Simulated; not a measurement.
Effect of the nuclear size on neutral radium, [Rn] 7s2. Method: Dirac Kohn-Sham, exchange-only LDA, spin-unpolarised, spherical densities, finite nucleus; Fermi nuclear charge, rms radius 5.7211 fm; computed with a radial shooting solver on a logarithmic mesh with Libxc functionals. The rms radius is varied about that value; shifts are against it.

\begin{tabular}{lrrrrrrrrr}
rms radius (fm) & total energy shift (eV) & density at nucleus (e/bohr^3) & 1s1/2 shift (meV) & 2s1/2 shift (meV) & 5p1/2 shift (meV) & 6s1/2 shift (meV) & 6p1/2 shift (meV) & 7s1/2 shift (meV) & 7p1/2 (empty) shift (meV) \\ \hline
4.6055 & -87.8 & 4.932e+06 & -34400 & -5560 & 0.839 & -12.3 & 1.98 & -0.565 & 0.566 \\
5.2062 & -41.7 & 4.633e+06 & -16400 & -2640 & 0.393 & -5.83 & 0.937 & -0.268 & 0.269 \\
5.7211 & 0 & 4.415e+06 & 0.000 & 0.000 & 0.000 & 0.000 & 0.000 & 0.000 & 0.000 \\
6.1845 & 39.2 & 4.243e+06 & 15400 & 2480 & -0.360 & 5.47 & -0.879 & 0.252 & -0.252 \\
6.379 & 56.1 & 4.176e+06 & 22000 & 3540 & -0.513 & 7.83 & -1.26 & 0.360 & -0.361 \\
\end{tabular}

Slopes of the eigenvalues against <r^2> in GHz/fm^2, as finite differences over the two radii next to the reference (eigenvalue slopes, not the field-shift constants of lines): 1s1/2 688000, 2s1/2 111000, 5p1/2 -16.3, 6s1/2 245, 6p1/2 -39.4, 7s1/2 11.3, 7p1/2 (empty) -11.3.

Cost: 5 timed runs behind this took 0.17 to 0.18 s of wall time each (median 0.17 s), on one thread (processor not recorded).
